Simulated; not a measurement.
Results of a calculation; reference values are marked as such.
All-electron atom: Pa XXXVI in [Kr] 4d10 4f10 (the NIST ground configuration). Level of theory: Dirac Kohn-Sham, PBE, spin-unpolarised, spherical densities, finite nucleus; open shells fill j = l - 1/2 first; Fermi nuclear charge, rms radius 5.6995 fm (a radial shooting solver on a logarithmic mesh with Libxc functionals).

Normalised radial functions P(r) = r R(r) (large component), r in bohr:

| r | 4s1/2 | 4p1/2 | 4p3/2 |
|---|---|---|---|
| 0.001013 | 0.2922 | 0.0510 | 0.0063 |
| 0.001287 | 0.3390 | 0.0639 | 0.0098 |
| 0.001637 | 0.3896 | 0.0805 | 0.0151 |
| 0.002097 | 0.4441 | 0.1029 | 0.0236 |
| 0.002666 | 0.4958 | 0.1314 | 0.0362 |
| 0.003389 | 0.5415 | 0.1686 | 0.0550 |
| 0.004309 | 0.5741 | 0.2171 | 0.0828 |
| 0.005521 | 0.5828 | 0.2823 | 0.1248 |
| 0.007019 | 0.5537 | 0.3626 | 0.1827 |
| 0.008923 | 0.4724 | 0.4613 | 0.2623 |
| 0.01143 | 0.3181 | 0.5806 | 0.3706 |
| 0.01454 | 0.0934 | 0.7041 | 0.4997 |
| 0.01848 | -0.1966 | 0.8156 | 0.6431 |
| 0.02349 | -0.5137 | 0.8798 | 0.7757 |
| 0.0301 | -0.7874 | 0.8415 | 0.8527 |
| 0.03827 | -0.8824 | 0.6418 | 0.8011 |
| 0.04865 | -0.6908 | 0.2422 | 0.5550 |
| 0.06234 | -0.1437 | -0.3481 | 0.0669 |
| 0.07925 | 0.5925 | -0.9338 | -0.5508 |
| 0.1007 | 1.1824 | -1.2502 | -1.0758 |
| 0.1281 | 1.1834 | -1.0026 | -1.1709 |
| 0.1641 | 0.3410 | -0.0765 | -0.5695 |
| 0.2086 | -0.9510 | 1.1162 | 0.5436 |
| 0.2652 | -1.9399 | 1.9576 | 1.6051 |
| 0.3399 | -2.0342 | 1.9877 | 2.0000 |
| 0.4321 | -1.3771 | 1.3565 | 1.5871 |
| 0.5493 | -0.6146 | 0.6262 | 0.8475 |
| 0.6983 | -0.1716 | 0.1851 | 0.2929 |
| 0.8948 | -0.0253 | 0.0296 | 0.0563 |
| 1.138 | -0.0019 | 0.0025 | 0.0059 |

4s1/2: eigenvalue -2443.9 eV, 3 radial nodes at r = 0.0158, 0.0655, 0.175 bohr, <r> = 0.318 bohr, 90 % of the charge inside 0.455 bohr. 4p1/2: eigenvalue -2291.6 eV, 2 radial nodes at r = 0.0542, 0.167 bohr, <r> = 0.316 bohr, 90 % of the charge inside 0.456 bohr. 4p3/2: eigenvalue -2059.7 eV, 2 radial nodes at r = 0.0641, 0.187 bohr, <r> = 0.348 bohr, 90 % of the charge inside 0.500 bohr.

Run time: the run behind this took 0.13 s on one thread (processor not recorded).
